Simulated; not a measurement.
Trial structure: SiHCl3, start shape: square planar, trans Cl/Cl, Cl/H.

```xyz
5

Si     0.1455     0.0000     0.0000
H      1.6003     0.0000     0.0000
Cl     0.1455     2.1822     0.0000
Cl    -2.0367     0.0000     0.0000
Cl     0.1455    -2.1822     0.0000
```
Charge 0, spin multiplicity 1.

Level of theory: PBE0/def2-TZVP, restricted.

After 6 energy evaluations the energy has fallen by 21.73 kJ/mol and the intended bonds are there, in a shape that is square planar, trans Cl/Cl, Cl/H. The end point (C2v): first-order saddle, 385i cm⁻¹. The lowest imaginary mode moves mainly H2. The symmetry of the start probably held the run here.
Followed downhill from there, the structure relaxes by a further 239.9 kJ/mol and now the bonds are those of the previous point, in a shape that is tetrahedral (now against before: Cl–Si 2.03 against 2.07/2.10 Å; sorted bond angles differing by up to 71°). The end point (C3v): minimum.

Final geometry:
```xyz
5

Si     0.0716     0.0000    -0.1243
H      1.0198     0.0000    -1.2461
Cl     0.3675     1.6585     1.0088
Cl    -1.8262     0.0000    -0.8456
Cl     0.3675    -1.6585     1.0088
```

Bonds are judged by distance (1.2 times the sum of covalent radii, 1.32 for bridging hydrogen, 1.5 where pieces are held stiffly; atoms across a flat four-ring of two O, N, S or halogen bridges, and doubly bridged s-block atoms, are not joined).
